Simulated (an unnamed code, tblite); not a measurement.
Removing and adding an electron: trans-MnF2(en)2 (C4H16F2MnN4). The state is a sextet with charge 0. Geometry: r2SCAN-D4/def2-SVP. The unnamed code, gas phase; energy differences of separate SCF runs; the oxidised species was run as a quintet alone; the reduced species was run as a quintet alone.

```
atom   x (Å)   y (Å)   z (Å)
 Mn1   0.141   0.192   0.031
  F2   1.769  -0.942   0.076
  F3  -1.338   1.515   0.025
  N4   0.671   0.779   2.192
  C5  -0.600   0.863   2.913
  C6  -1.389  -0.432   2.762
  N7  -1.607  -0.731   1.351
  H8   1.259   0.004   2.510
  H9   1.214   1.635   2.300
 H10  -0.484   1.086   3.992
 H11  -1.172   1.679   2.437
 H12  -0.821  -1.265   3.220
 H13  -2.326  -0.329   3.347
 H14  -2.068   0.072   0.885
 H15  -2.155  -1.580   1.225
 N16  -0.077  -1.401  -1.721
 C17   0.391  -0.836  -2.982
 C18   1.460   0.220  -2.725
 N19   0.945   1.266  -1.838
 H20   0.725  -1.770  -1.179
 H21  -0.774  -2.129  -1.869
 H22   0.818  -1.588  -3.677
 H23  -0.467  -0.373  -3.506
 H24   2.299  -0.254  -2.188
 H25   1.824   0.603  -3.698
 H26   0.115   1.733  -2.213
 H27   1.647   1.986  -1.670
```

The xTB rows come from tblite. Correlated methods freeze 15 core orbitals; core or outer-core shells of Mn are correlated, in sets that lack core-valence functions. Single mean-field runs in def2-TZVP are fitted with def2-universal-jkfit.

Estimate orbital energies and vertical ionisation energies and electron affinities at: GFN1-xTB; GFN2-xTB; PBE-D4/def2-TZVP; revPBE-D4/def2-TZVP; r2SCAN-D4/def2-TZVP; PBE0-D4/def2-TZVP; B2PLYP/def2-TZVP; PBE-QIDH/def2-TZVP.


```tsv
level	−HOMO (eV)	vertical IE (eV)	−LUMO (eV)	vertical EA (eV)	HOMO–LUMO gap (eV)	IE − EA (eV)
GFN1-xTB	–	11.41	–	5.32	–	6.09
GFN2-xTB	–	9.06	–	4.21	–	4.84
PBE-D4/def2-TZVP	2.36	5.68	0.67	–	1.70	–
revPBE-D4/def2-TZVP	2.31	5.72	0.48	–	1.83	–
r2SCAN-D4/def2-TZVP	2.85	6.06	-0.12	–	2.97	–
PBE0-D4/def2-TZVP	4.59	6.60	-0.55	–	5.14	–
B2PLYP/def2-TZVP	–	6.62	–	–	–	–
PBE-QIDH/def2-TZVP	–	7.22	–	–	–	–
```

Run but left out: PBE-D4/def2-TZVP, revPBE-D4/def2-TZVP, r2SCAN-D4/def2-TZVP, PBE0-D4/def2-TZVP, B2PLYP/def2-TZVP, PBE-QIDH/def2-TZVP (charge -1 quintet: ⟨S²⟩ 6.94 to 7.00, where a pure state has 6.00).  At PBE0-D4/def2-TZVP the lowest empty level of the sextet has α spin (0.53 eV), and filling it gives a septet, which wasn't run; the affinity to the quintet shown is then probably not the largest one. HOMO and LUMO are the levels of the spin that leaves or enters (xTB has no such levels and no spin-polarisation term). Other spin states of the ions may lie lower, which would lower the ionisation energy or raise the affinity. Raw xTB energy differences between charge states are shifted by several eV; the methods need an empirical correction for them.

Time and hardware: 18 timed runs behind this (inputs of 27 atoms), on 1 to 2 threads of AMD EPYC 7R13, plus one NVIDIA H100 GPU for 12 of the runs. For example: PBE-D4/def2-TZVP single point in the unnamed code (2 runs), 16 to 18 s each on one NVIDIA H100 GPU, with 2 threads; r2SCAN-D4/def2-TZVP single point in the unnamed code (2 runs), 20 to 21 s each on one NVIDIA H100 GPU, with 2 threads; revPBE-D4/def2-TZVP single point in the unnamed code (2 runs), 17 to 25 s each on one NVIDIA H100 GPU, with 2 threads; PBE0-D4/def2-TZVP single point in the unnamed code (2 runs), 18 to 25 s each on one NVIDIA H100 GPU, with 2 threads. Each time covers all that its run computed. The hosts and some GPUs were shared with other jobs. The unnamed code was a development build.
